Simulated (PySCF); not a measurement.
Predicted microwave data (PBE0-D3(BJ)/def2-SVP geometry optimisation, gas phase, def2 core potentials past Kr (PySCF 2.14.0)) for one isomer of C3H8Sn:

* Rotational constants: A = 12951, B = 1594, C = 1532 MHz
* Dipole components: |μa| = 0.06 D, |μb| = 0.48 D, |μc| = 0.04 D
* Inertial defect: -26.19 u·Å²
* κ: -0.99

Problem. Which candidate fits, each taken in the one conformer that was computed?
A. Sn(eta1-allyl)H3, `[H][Sn]([H])([H])[CH2]C=C`
B. `[CH3][SnH2][CH]=C` (SnH2Me(vinyl))

Solution. A. It is [H][Sn]([H])([H])[CH2]C=C, a near-prolate asymmetric top, point group C1. The candidates at the same level (rigid rotor, commonest isotopes):

```csv
SMILES,A (MHz),B (MHz),C (MHz),μa (D),μb (D),μc (D),Δ (u·Å²),point group,rotor
[H][Sn]([H])([CH3])[CH]=C,9515,2280,1919,0.09,0.67,0.01,-11.35,near Cs,near-prolate asymmetric top
[H][Sn]([H])([H])[CH2]C=C,12951,1594,1532,0.06,0.48,0.04,-26.19,C1,near-prolate asymmetric top
```

`[H][Sn]([H])([CH3])[CH]=C` has B 43 % too high. No structure here is proved a minimum.

Of two timed runs behind this (PBE0-D3(BJ)/def2-SVP geometry optimisation; inputs of 12 atoms), the shorter took 22 s of wall time and the longer 25 s, on one thread (processor not recorded).
